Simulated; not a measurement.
Reactions of C2H6ClFSeSn (`C[Se][Sn]([CH3])([F])[Cl]`).

Program: an electronic-structure code. Geometries: PBE0-D4/def2-TZVP. ΔE: electronic, gas phase. CCSD(T)/CBS is the MP2 limit (def2-TZVPP, def2-QZVPP) plus CCSD(T) − MP2 in def2-TZVPP, frozen cores. This one scheme is used for every species. Elements past krypton have def2 core potentials. For Ga, In, Se, Sn, Zr outer-core shells are correlated without core-valence functions, which leaves a few kJ/mol of doubt a bond. Scalar relativity is left out up to krypton. Each species was taken in one conformer, which may not be the lowest. Close contacts that the SMILES don't draw, and that count in the energies: H···Zr 2.72 Å in `C[Se][Zr]([F])([F])[Cl]`.

```tsv
reaction	HF/CBS(def2) (eV)	CCSD(T)/CBS(def2) (eV)
`C[Se][Sn]([CH3])([F])[Cl]` + `[OH][AlH][OH]` → `[CH3][Sn]([OH])([F])[Cl]` + `C[Se][AlH][OH]`	0.79	0.83
`C[Se][Sn]([CH3])([F])[Cl]` + `F[SiH](F)Cl` → `C[Se][SiH](F)Cl` + `[CH3][Sn]([F])([F])[Cl]`	1.32	1.26
`C[Se][Sn]([CH3])([F])[Cl]` + `C[B](N)[GaH2]` → `C[Se][B](N)[GaH2]` + `[CH3][Sn]([CH3])([F])[Cl]`	0.33	0.21
`C[Se][Sn]([CH3])([F])[Cl]` + `CBF` → `[CH3][Sn]([CH3])([F])[Cl]` + `C[Se]BF`	0.40	0.27
`C[Se][Sn]([CH3])([F])[Cl]` + `[F][Al]([Cl])[Cl]` → `C[Se][Al]([Cl])[Cl]` + `[CH3][Sn]([F])([F])[Cl]`	0.90	0.94
`C[Se][Sn]([CH3])([F])[Cl]` + `[F][InH][Cl]` → `[CH3][Sn]([F])([F])[Cl]` + `C[Se][InH][Cl]`	-0.31	-0.23
`C[Se][Sn]([CH3])([F])[Cl]` + `[F][Zr]([F])([F])[Cl]` → `C[Se][Zr]([F])([F])[Cl]` + `[CH3][Sn]([F])([F])[Cl]`	1.19	1.12
`C[Se][Sn]([CH3])([F])[Cl]` + `N=CF` → `C[Se]C=N` + `[CH3][Sn]([F])([F])[Cl]`	0.22	0.17
```

Largest T1 diagnostic: 0.017, for `[F][Zr]([F])([F])[Cl]`.

Wall times of runs on species here (4 to 12 atoms): PBE0-D4/def2-TZVPP single point (20 runs), 0.45 to 18 s each on 2 to 4 threads, plus one NVIDIA H100 GPU for 3 of the runs; PBE0-D4/def2-TZVP vibrational analysis (16 runs), 8 s to 5.3 min each on 2 to 4 threads, plus one NVIDIA H100 GPU for 2 of the runs. They ran on various AMD EPYC, Arm Neoverse and Intel Xeon processors (where recorded). Some hosts and some GPUs were shared, so the times are rough. The program was a development build.
